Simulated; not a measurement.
Cu VI, configuration [He] 2s2 2p5 3s2 3p6 3d7 (not the ground configuration). All-electron calculation, scalar-relativistic Kohn-Sham, LDA (Slater exchange, Perdew-Wang correlation), spin-polarised, spherical densities, finite nucleus; open shells are filled with parallel spins first; Fermi nuclear charge, rms radius 3.8823 fm. Program: a radial shooting solver on a logarithmic mesh with Libxc functionals.

Normalised radial functions P(r) = r R(r), r in bohr:

```
   r/bohr * 3p up, o 3d down (the largest magnitude, 1.3, reaches the edge; | marks zero, & curves that meet)
   0.0035                             &
 0.004413                             &
 0.005566                             &
 0.007019                             &
 0.008852                             &
  0.01116                             o*
  0.01419                             o*
   0.0179                             o *
  0.02257                             o *
  0.02846                             o  *
   0.0359                             o    *
  0.04527                             o      *
  0.05755                             |o       *
  0.07258                             |o         *
  0.09153                             | o          *
   0.1154                             |   o          *
   0.1456                             |     o       *
   0.1836                             |        o*
   0.2334                             |  *         o
   0.2943                       *     |                o
   0.3712             *               |                    o
   0.4681     *                       |                      o
   0.5903  *                          |                       o
   0.7504     *                       |                     o
   0.9464           *                 |                o
    1.193                  *          |           o
    1.505                        *    |       o
    1.898                           * |   o
    2.394                             *o
```

3p up: eigenvalue -172.78 eV, 1 radial node at r = 0.255 bohr, <r> = 0.695 bohr, 90 % of the charge inside 1.06 bohr. 3d down: eigenvalue -97.164 eV, 0 radial nodes, <r> = 0.739 bohr, 90 % of the charge inside 1.22 bohr.

Time and hardware: the run behind this took 0.13 s on one thread (processor not recorded).
